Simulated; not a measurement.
Isolated molecules relaxed with PBE0-D4/def2-TZVP; ΔE leaves out vibrations. CBS: MP2 limit from def2 TZ/QZ plus the TZ coupled-cluster correction, frozen cores. This one scheme is used for every species. DFT in def2-TZVPP. Each species was taken in one conformer, which may not be the lowest.

Consider the ligand exchange at the Al–N bond: `C[O][Al]([NH2])[Cl]` + CH₃OH → `C[O][Al]([Cl])[O]C` + NH₃.

```csv
level,ΔE (kcal/mol),difference from CCSD(T)/CBS
PBE-D4,-8.6,0.6
r2SCAN-D4,-9.4,-0.2
ωB97X-V,-9.1,0.1
ωB97M-V,-9.0,0.2
r2SCAN,-9.2,0.0
PBE0,-8.3,0.9
HF/def2-TZVPP,-9.7,-0.5
MP2/def2-TZVPP,-9.6,-0.4
HF/CBS(def2),-9.8,-0.6
MP2/CBS(def2),-9.3,-0.1
CCSD(T)/CBS,-9.2,0
```

Largest T1 diagnostic among the species: 0.011.

CCSD(T)/CBS has its own doubt, a few kJ/mol and more with outer-core shells, so smaller differences from it don't rank the levels.

Wall-clock times of runs on species here: PBE0-D4/def2-TZVP vibrational analysis (3 runs), 7.5 s to 2.2 min each. They ran on 2 to 4 threads of AMD EPYC 7R13 or Arm Neoverse V1 (where recorded). Some shared hosts; development build.
